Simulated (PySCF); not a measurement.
Isomers of C6H7FO2, mass 130.043 u with the commonest isotopes. Level of theory: PBE0/def2-SVPD in PySCF (dipole) on a GFN2-xTB geometry, gas phase. One conformer each, none proved a minimum here; rigid rotors.

Problem. Order these by radius of gyration √(Σ m r²/M), smallest first.
A. `[CH3:1][C@@H:2]1[C:3](=[O:4])[CH2:5][C:6](=[O:7])[C@H:8]1[F:9]` with C1–C2–C3–O4 67°, C2–C3–C5–C6 11°, C3–C5–C6–O7 150°, C5–C6–C8–F9 -84°
B. `[CH3:1][O:2][C:3]1=[CH:4][C@@H:5]([F:6])[CH:7]=[CH:8][O:9]1` with C1–O2–C3–C4 176°
C. `[F:1][CH2:2][O:3][C:4]1=[CH:5][CH2:6][CH:7]=[CH:8][O:9]1` with F1–C2–O3–C4 180°, C2–O3–C4–C5 180°

Solution. A (1.946 Å), B (2.079 Å), C (2.238 Å).

Problem. Order these by dipole moment, largest first.
A. `[CH3:1][C@@H:2]1[C:3](=[O:4])[CH2:5][C:6](=[O:7])[C@H:8]1[F:9]` with C1–C2–C3–O4 67°, C2–C3–C5–C6 11°, C3–C5–C6–O7 150°, C5–C6–C8–F9 -84°
B. `[CH3:1][O:2][C:3]1=[CH:4][C@@H:5]([F:6])[CH:7]=[CH:8][O:9]1` with C1–O2–C3–C4 176°
C. `[F:1][CH2:2][O:3][C:4]1=[CH:5][CH2:6][CH:7]=[CH:8][O:9]1` with F1–C2–O3–C4 180°, C2–O3–C4–C5 180°

Solution. B (3.30 D), C (2.85 D), A (1.59 D).

Problem. Order these by rotational constant C, smallest first.
A. `[F:1][CH2:2][O:3][C:4]1=[CH:5][CH2:6][CH:7]=[CH:8][O:9]1` with F1–C2–O3–C4 180°, C2–O3–C4–C5 180°
B. `[CH3:1][C@@H:2]1[C:3](=[O:4])[CH2:5][C:6](=[O:7])[C@H:8]1[F:9]` with C1–C2–C3–O4 67°, C2–C3–C5–C6 11°, C3–C5–C6–O7 150°, C5–C6–C8–F9 -84°
C. `[CH3:1][O:2][C:3]1=[CH:4][C@@H:5]([F:6])[CH:7]=[CH:8][O:9]1` with C1–O2–C3–C4 176°

Solution. A (779.4 MHz), C (931.2 MHz), B (1250 MHz).

```tsv
SMILES	point group	Ia (u·Å²)	Ib (u·Å²)	Ic (u·Å²)	κ	μa (D)	μb (D)	μc (D)
COC1=C[C@@H](F)C=CO1	C1	143.39	437.89	542.73	-0.83	2.26	2.19	1.02
C[C@@H]1C(=O)CC(=O)[C@H]1F	C1	231.99	348.56	404.32	-0.57	0.57	1.32	0.68
FCOC1=CCC=CO1	Cs	104.95	549.88	648.40	-0.93	2.47	1.43	0.00
```

Run times: 3 timed runs behind this (TDDFT PBE0/def2-SVPD; inputs of 16 atoms) needed 36 to 51 s of wall time each, on one thread of Arm Neoverse V1 or Arm Neoverse V2. The hosts were shared with other jobs.
